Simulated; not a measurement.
## Molecular dynamics of H₇NOSi₂

The input (input.yaml):

```yaml
crystal:
  periodic: [false, false, false]
  atoms:
    - { symbol: Si, position_ang: [0.331267, 0.373865, -0.483097] }
    - { symbol: O, position_ang: [-0.341723, 1.577192, 0.870029] }
    - { symbol: "N", position_ang: [1.829206, 0.720876, 0.08828] }
    - { symbol: H, position_ang: [0.672273, 1.648601, 1.072157] }
    - { symbol: H, position_ang: [-0.23166, 1.143856, -1.640541] }
    - { symbol: Si, position_ang: [-0.851794, -1.6471, -0.221217] }
    - { symbol: H, position_ang: [-0.646787, 2.432964, 0.520434] }
    - { symbol: H, position_ang: [2.558692, 0.054224, 0.303419] }
    - { symbol: H, position_ang: [-0.409749, -2.626184, -1.255685] }
    - { symbol: H, position_ang: [-2.322566, -1.447617, -0.376898] }
    - { symbol: H, position_ang: [-0.587358, -2.230577, 1.123221] }
basis:
  gaussian: { orbitals: def2-mTZVP }
hamiltonian:
  xc: r2scan
  dispersion: d4
md:
  timestep: 0.5
  n_steps: 200
  ensemble: nve
  temperature: 300.0
  initial_velocities: maxwell_boltzmann
  seed: 7217
```

Command:

```bash
$ dft run input.yaml --threads 4 --pin off --max-ram 5120MiB --backend cpu --events-out ev --progress --plain --runs-dir out
```

It starts at the highest image of a converged band. Of that band: Beside the main top the profile has a ripple of under 15 meV (maxima at images 4, 9), which may be a very shallow well or noise. Neighbouring images differ by up to 1.7 eV, so the band resolves the path poorly. A vibrational analysis at the climbing image gives one clearly imaginary mode, 206i cm⁻¹: a first-order saddle point.

Output, in part (one step line in 3, the closing report, with atoms numbered from 0):

```
md step     0: t =     0.00 fs  T =   300.0 K  F+E_penalty+E_count = -19403.43126244 eV  E_kin = 0.349002 eV  conserved = -19403.08226045 eV  (29 SCF iters)
md step     3: t =     1.50 fs  T =   235.2 K  F+E_penalty+E_count = -19403.35489876 eV  E_kin = 0.273582 eV  conserved = -19403.08131695 eV  (31 SCF iters)
md step     6: t =     3.00 fs  T =   146.6 K  F+E_penalty+E_count = -19403.25078061 eV  E_kin = 0.170564 eV  conserved = -19403.08021690 eV  (31 SCF iters)
md step     9: t =     4.50 fs  T =   139.7 K  F+E_penalty+E_count = -19403.24374193 eV  E_kin = 0.162483 eV  conserved = -19403.08125931 eV  (31 SCF iters)
md step    12: t =     6.00 fs  T =   131.1 K  F+E_penalty+E_count = -19403.23359276 eV  E_kin = 0.152488 eV  conserved = -19403.08110439 eV  (31 SCF iters)
md step    15: t =     7.50 fs  T =   119.6 K  F+E_penalty+E_count = -19403.21997244 eV  E_kin = 0.139183 eV  conserved = -19403.08078937 eV  (31 SCF iters)
md step    18: t =     9.00 fs  T =   129.9 K  F+E_penalty+E_count = -19403.23241876 eV  E_kin = 0.151139 eV  conserved = -19403.08127935 eV  (30 SCF iters)
md step    21: t =    10.50 fs  T =   126.0 K  F+E_penalty+E_count = -19403.22741030 eV  E_kin = 0.146531 eV  conserved = -19403.08087922 eV  (31 SCF iters)
md step    24: t =    12.00 fs  T =   138.8 K  F+E_penalty+E_count = -19403.24239889 eV  E_kin = 0.161461 eV  conserved = -19403.08093795 eV  (30 SCF iters)
md step    27: t =    13.50 fs  T =   164.0 K  F+E_penalty+E_count = -19403.27219172 eV  E_kin = 0.190786 eV  conserved = -19403.08140547 eV  (31 SCF iters)
md step    30: t =    15.00 fs  T =   165.0 K  F+E_penalty+E_count = -19403.27288701 eV  E_kin = 0.191923 eV  conserved = -19403.08096430 eV  (31 SCF iters)
md step    33: t =    16.50 fs  T =   175.1 K  F+E_penalty+E_count = -19403.28487357 eV  E_kin = 0.203759 eV  conserved = -19403.08111487 eV  (31 SCF iters)
md step    36: t =    18.00 fs  T =   178.2 K  F+E_penalty+E_count = -19403.28877672 eV  E_kin = 0.207313 eV  conserved = -19403.08146379 eV  (31 SCF iters)
md step    39: t =    19.50 fs  T =   142.1 K  F+E_penalty+E_count = -19403.24615477 eV  E_kin = 0.165367 eV  conserved = -19403.08078801 eV  (30 SCF iters)
md step    42: t =    21.00 fs  T =   128.1 K  F+E_penalty+E_count = -19403.22959285 eV  E_kin = 0.149060 eV  conserved = -19403.08053252 eV  (31 SCF iters)
md step    45: t =    22.50 fs  T =   161.4 K  F+E_penalty+E_count = -19403.26906696 eV  E_kin = 0.187795 eV  conserved = -19403.08127172 eV  (31 SCF iters)
md step    48: t =    24.00 fs  T =   165.9 K  F+E_penalty+E_count = -19403.27487349 eV  E_kin = 0.193037 eV  conserved = -19403.08183671 eV  (31 SCF iters)
md step    51: t =    25.50 fs  T =    97.1 K  F+E_penalty+E_count = -19403.19375436 eV  E_kin = 0.112911 eV  conserved = -19403.08084339 eV  (31 SCF iters)
md step    54: t =    27.00 fs  T =    65.6 K  F+E_penalty+E_count = -19403.15643148 eV  E_kin = 0.076360 eV  conserved = -19403.08007176 eV  (31 SCF iters)
md step    57: t =    28.50 fs  T =   143.1 K  F+E_penalty+E_count = -19403.24788231 eV  E_kin = 0.166526 eV  conserved = -19403.08135613 eV  (31 SCF iters)
md step    60: t =    30.00 fs  T =   209.1 K  F+E_penalty+E_count = -19403.32489687 eV  E_kin = 0.243196 eV  conserved = -19403.08170038 eV  (31 SCF iters)
md step    63: t =    31.50 fs  T =   207.4 K  F+E_penalty+E_count = -19403.32253407 eV  E_kin = 0.241267 eV  conserved = -19403.08126703 eV  (31 SCF iters)
md step    66: t =    33.00 fs  T =   176.0 K  F+E_penalty+E_count = -19403.28575636 eV  E_kin = 0.204784 eV  conserved = -19403.08097280 eV  (31 SCF iters)
md step    69: t =    34.50 fs  T =   155.9 K  F+E_penalty+E_count = -19403.26208048 eV  E_kin = 0.181399 eV  conserved = -19403.08068155 eV  (31 SCF iters)
md step    72: t =    36.00 fs  T =   168.7 K  F+E_penalty+E_count = -19403.27765399 eV  E_kin = 0.196224 eV  conserved = -19403.08142997 eV  (31 SCF iters)
md step    75: t =    37.50 fs  T =   158.3 K  F+E_penalty+E_count = -19403.26512939 eV  E_kin = 0.184115 eV  conserved = -19403.08101424 eV  (31 SCF iters)
md step    78: t =    39.00 fs  T =   162.0 K  F+E_penalty+E_count = -19403.26932168 eV  E_kin = 0.188449 eV  conserved = -19403.08087250 eV  (31 SCF iters)
md step    81: t =    40.50 fs  T =   187.8 K  F+E_penalty+E_count = -19403.30018613 eV  E_kin = 0.218418 eV  conserved = -19403.08176786 eV  (31 SCF iters)
md step    84: t =    42.00 fs  T =   157.5 K  F+E_penalty+E_count = -19403.26437935 eV  E_kin = 0.183273 eV  conserved = -19403.08110670 eV  (31 SCF iters)
md step    87: t =    43.50 fs  T =   131.2 K  F+E_penalty+E_count = -19403.23298947 eV  E_kin = 0.152600 eV  conserved = -19403.08038963 eV  (31 SCF iters)
md step    90: t =    45.00 fs  T =   177.3 K  F+E_penalty+E_count = -19403.28758674 eV  E_kin = 0.206287 eV  conserved = -19403.08129985 eV  (31 SCF iters)
md step    93: t =    46.50 fs  T =   200.7 K  F+E_penalty+E_count = -19403.31580468 eV  E_kin = 0.233489 eV  conserved = -19403.08231612 eV  (31 SCF iters)
md step    96: t =    48.00 fs  T =   119.8 K  F+E_penalty+E_count = -19403.21985880 eV  E_kin = 0.139420 eV  conserved = -19403.08043870 eV  (31 SCF iters)
md step    99: t =    49.50 fs  T =   109.5 K  F+E_penalty+E_count = -19403.20790947 eV  E_kin = 0.127394 eV  conserved = -19403.08051552 eV  (32 SCF iters)
md step   102: t =    51.00 fs  T =   168.7 K  F+E_penalty+E_count = -19403.27826701 eV  E_kin = 0.196267 eV  conserved = -19403.08200006 eV  (31 SCF iters)
md step   105: t =    52.50 fs  T =   152.8 K  F+E_penalty+E_count = -19403.25882296 eV  E_kin = 0.177745 eV  conserved = -19403.08107791 eV  (31 SCF iters)
md step   108: t =    54.00 fs  T =   130.8 K  F+E_penalty+E_count = -19403.23289070 eV  E_kin = 0.152149 eV  conserved = -19403.08074155 eV  (31 SCF iters)
md step   111: t =    55.50 fs  T =   139.9 K  F+E_penalty+E_count = -19403.24421456 eV  E_kin = 0.162773 eV  conserved = -19403.08144171 eV  (31 SCF iters)
md step   114: t =    57.00 fs  T =   117.8 K  F+E_penalty+E_count = -19403.21838713 eV  E_kin = 0.137056 eV  conserved = -19403.08133122 eV  (31 SCF iters)
md step   117: t =    58.50 fs  T =    92.3 K  F+E_penalty+E_count = -19403.18744071 eV  E_kin = 0.107386 eV  conserved = -19403.08005439 eV  (31 SCF iters)
md step   120: t =    60.00 fs  T =   173.3 K  F+E_penalty+E_count = -19403.28308808 eV  E_kin = 0.201574 eV  conserved = -19403.08151358 eV  (31 SCF iters)
md step   123: t =    61.50 fs  T =   227.7 K  F+E_penalty+E_count = -19403.34712767 eV  E_kin = 0.264868 eV  conserved = -19403.08225940 eV  (31 SCF iters)
md step   126: t =    63.00 fs  T =   173.4 K  F+E_penalty+E_count = -19403.28241451 eV  E_kin = 0.201686 eV  conserved = -19403.08072870 eV  (31 SCF iters)
md step   129: t =    64.50 fs  T =   146.3 K  F+E_penalty+E_count = -19403.25088916 eV  E_kin = 0.170187 eV  conserved = -19403.08070206 eV  (31 SCF iters)
md step   132: t =    66.00 fs  T =   162.9 K  F+E_penalty+E_count = -19403.27092936 eV  E_kin = 0.189486 eV  conserved = -19403.08144320 eV  (31 SCF iters)
md step   135: t =    67.50 fs  T =   148.0 K  F+E_penalty+E_count = -19403.25368821 eV  E_kin = 0.172206 eV  conserved = -19403.08148191 eV  (31 SCF iters)
md step   138: t =    69.00 fs  T =   123.9 K  F+E_penalty+E_count = -19403.22452640 eV  E_kin = 0.144120 eV  conserved = -19403.08040667 eV  (31 SCF iters)
md step   141: t =    70.50 fs  T =   162.9 K  F+E_penalty+E_count = -19403.27163817 eV  E_kin = 0.189536 eV  conserved = -19403.08210208 eV  (31 SCF iters)
md step   144: t =    72.00 fs  T =   143.3 K  F+E_penalty+E_count = -19403.24766632 eV  E_kin = 0.166737 eV  conserved = -19403.08092911 eV  (31 SCF iters)
md step   147: t =    73.50 fs  T =   142.0 K  F+E_penalty+E_count = -19403.24579977 eV  E_kin = 0.165221 eV  conserved = -19403.08057879 eV  (31 SCF iters)
md step   150: t =    75.00 fs  T =   202.0 K  F+E_penalty+E_count = -19403.31643514 eV  E_kin = 0.235038 eV  conserved = -19403.08139730 eV  (31 SCF iters)
md step   153: t =    76.50 fs  T =   232.1 K  F+E_penalty+E_count = -19403.35217007 eV  E_kin = 0.270018 eV  conserved = -19403.08215199 eV  (31 SCF iters)
md step   156: t =    78.00 fs  T =   172.2 K  F+E_penalty+E_count = -19403.28116473 eV  E_kin = 0.200385 eV  conserved = -19403.08077987 eV  (31 SCF iters)
md step   159: t =    79.50 fs  T =   151.0 K  F+E_penalty+E_count = -19403.25652006 eV  E_kin = 0.175613 eV  conserved = -19403.08090721 eV  (31 SCF iters)
md step   162: t =    81.00 fs  T =   170.5 K  F+E_penalty+E_count = -19403.27981652 eV  E_kin = 0.198315 eV  conserved = -19403.08150138 eV  (31 SCF iters)
md step   165: t =    82.50 fs  T =   162.9 K  F+E_penalty+E_count = -19403.27061744 eV  E_kin = 0.189555 eV  conserved = -19403.08106288 eV  (31 SCF iters)
md step   168: t =    84.00 fs  T =   158.8 K  F+E_penalty+E_count = -19403.26593032 eV  E_kin = 0.184781 eV  conserved = -19403.08114887 eV  (31 SCF iters)
md step   171: t =    85.50 fs  T =   150.0 K  F+E_penalty+E_count = -19403.25602771 eV  E_kin = 0.174447 eV  conserved = -19403.08158117 eV  (31 SCF iters)
md step   174: t =    87.00 fs  T =    98.1 K  F+E_penalty+E_count = -19403.19547415 eV  E_kin = 0.114179 eV  conserved = -19403.08129537 eV  (31 SCF iters)
md step   177: t =    88.50 fs  T =    62.2 K  F+E_penalty+E_count = -19403.15240327 eV  E_kin = 0.072388 eV  conserved = -19403.08001556 eV  (31 SCF iters)
md step   180: t =    90.00 fs  T =   139.9 K  F+E_penalty+E_count = -19403.24451874 eV  E_kin = 0.162771 eV  conserved = -19403.08174781 eV  (31 SCF iters)
md step   183: t =    91.50 fs  T =   186.0 K  F+E_penalty+E_count = -19403.29815694 eV  E_kin = 0.216438 eV  conserved = -19403.08171871 eV  (31 SCF iters)
md step   186: t =    93.00 fs  T =   170.6 K  F+E_penalty+E_count = -19403.27942675 eV  E_kin = 0.198415 eV  conserved = -19403.08101176 eV  (31 SCF iters)
md step   189: t =    94.50 fs  T =   165.6 K  F+E_penalty+E_count = -19403.27350029 eV  E_kin = 0.192703 eV  conserved = -19403.08079687 eV  (31 SCF iters)
md step   192: t =    96.00 fs  T =   187.1 K  F+E_penalty+E_count = -19403.29940875 eV  E_kin = 0.217705 eV  conserved = -19403.08170383 eV  (31 SCF iters)
md step   195: t =    97.50 fs  T =   162.8 K  F+E_penalty+E_count = -19403.27047455 eV  E_kin = 0.189365 eV  conserved = -19403.08110951 eV  (31 SCF iters)
md step   198: t =    99.00 fs  T =   149.9 K  F+E_penalty+E_count = -19403.25537271 eV  E_kin = 0.174431 eV  conserved = -19403.08094167 eV  (31 SCF iters)
md step   200: t =   100.00 fs  T =   164.0 K  F+E_penalty+E_count = -19403.27254876 eV  E_kin = 0.190784 eV  conserved = -19403.08176498 eV  (30 SCF iters)
Total energy: -19403.27256242 eV, -713.0571146584 hartree
Atom 0 at     0.432203     0.341796    -0.482673 Å, force    -1.713598    -0.079902    -0.940061 eV/Å
Atom 1 at    -0.527455     1.550749     0.912006 Å, force    -0.709463    -1.290171     0.036539 eV/Å
Atom 2 at     1.918499     0.693694    -0.039098 Å, force     0.739494     0.826243     0.055487 eV/Å
Atom 3 at     0.389187     1.686240     1.200972 Å, force     0.604724     0.903968     0.246294 eV/Å
Atom 4 at    -0.069000     1.162157    -1.625993 Å, force    -0.112453    -0.075253    -0.002462 eV/Å
Atom 5 at    -0.864070    -1.591162    -0.197487 Å, force    -0.305134    -0.027109    -0.198706 eV/Å
Atom 6 at    -0.905523     2.331327     0.499646 Å, force     0.216756     0.646619    -0.088899 eV/Å
Atom 7 at     2.385581     0.051056     0.549024 Å, force     0.933173    -0.761402     0.762168 eV/Å
Atom 8 at    -0.733517    -2.407225    -1.435679 Å, force     0.034640    -0.122891     0.015454 eV/Å
Atom 9 at    -2.321353    -1.339386     0.006260 Å, force     0.005026     0.202665    -0.114485 eV/Å
Atom 10 at    -0.475649    -2.376527     0.982654 Å, force     0.306834    -0.222768     0.228671 eV/Å
Dipole moment:    -0.542876     0.245487     0.285066 e Å
```

The run went to its last step. The conserved energy stayed within 0.22 meV per atom of its start (net change 0.045 meV per atom), so the integration is sound. A run of 0.1 ps of so small a system gives no equilibrium averages. The orbitals stay closed-shell, which can raise the energy where a bond breaks towards radicals; this wasn't checked here.

Between its relaxed ends the band would form O2–H4 and break N3–H4. These pairs go: O2–H4 1.04 → 0.97 Å, N3–H4 1.78 → 2.20 Å. In the last frame they stand as after the step (other bonds may differ from the relaxed reactants and products). It ends as one piece, H7NOSi2. Pairs count as bonded within 1.25 times the sum of covalent radii (0.12 Å more for H–H).

Last frame:

```xyz
11
Properties=species:S:1:pos:R:3
Si 0.432 0.342 -0.483
O -0.527 1.551 0.912
N 1.919 0.694 -0.039
H 0.389 1.686 1.201
H -0.069 1.162 -1.626
Si -0.864 -1.591 -0.198
H -0.905 2.331 0.500
H 2.386 0.051 0.549
H -0.734 -2.407 -1.436
H -2.321 -1.339 0.006
H -0.476 -2.377 0.983
```

Time of the run: 11 min on 4 threads of Arm Neoverse N1, with other jobs on the host, peak memory 0.18 GiB.
